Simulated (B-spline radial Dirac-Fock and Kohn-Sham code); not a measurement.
X-ray scattering factor of Ba²²⁺

System: the Ba²²⁺ ion, configuration [Ar] 3d10 4s2 4p4.

Model: configuration-average Dirac-Fock orbitals. Program: a radial finite-basis atomic code. f₀ is the Fourier transform of the spherical electron density, S the Waller-Hartree incoherent function, and s = sin θ/λ. The electron scattering factor follows from the Mott-Bethe formula f_e = 0.023934 Å⁻¹·(Z − f₀)/s².

| s (Å⁻¹) | f₀ | S | f_e (Å) |
| --- | --- | --- | --- |
| 0 | 34.000 | 0.000 | – |
| 0.07 | 33.845 | 0.161 | 108.217 |
| 0.09 | 33.744 | 0.265 | 65.762 |
| 0.11 | 33.619 | 0.393 | 44.270 |
| 0.13 | 33.470 | 0.544 | 31.907 |
| 0.17 | 33.105 | 0.912 | 18.961 |
| 0.21 | 32.654 | 1.357 | 12.671 |
| 0.26 | 31.981 | 2.003 | 8.504 |
| 0.33 | 30.869 | 3.028 | 5.523 |
| 0.41 | 29.416 | 4.296 | 3.785 |
| 0.51 | 27.442 | 5.909 | 2.628 |
| 0.63 | 25.027 | 7.763 | 1.868 |
| 0.79 | 22.002 | 10.002 | 1.304 |
| 0.98 | 18.927 | 12.316 | 0.924 |
| 1.22 | 15.802 | 14.805 | 0.646 |
| 1.53 | 12.592 | 17.514 | 0.444 |
| 1.9 | 9.604 | 20.232 | 0.308 |
| 2.37 | 7.096 | 23.014 | 0.208 |
| 2.96 | 5.522 | 25.604 | 0.138 |
| 3.69 | 4.550 | 27.820 | 0.090 |
| 4.6 | 3.565 | 29.657 | 0.059 |
| 5.74 | 2.518 | 31.066 | 0.039 |
| 7.16 | 1.725 | 32.023 | 0.025 |

f₀ starts at the number of electrons, 34, and has fallen to half at s ≈ 1.13 Å⁻¹. The sum of ⟨r²⟩ over the electrons is 4.321 bohr². For an ion f_e diverges as s goes to zero, because of the net charge.

Values without a named source are computed, but for edge energies of neutral atoms, which are taken from tables.
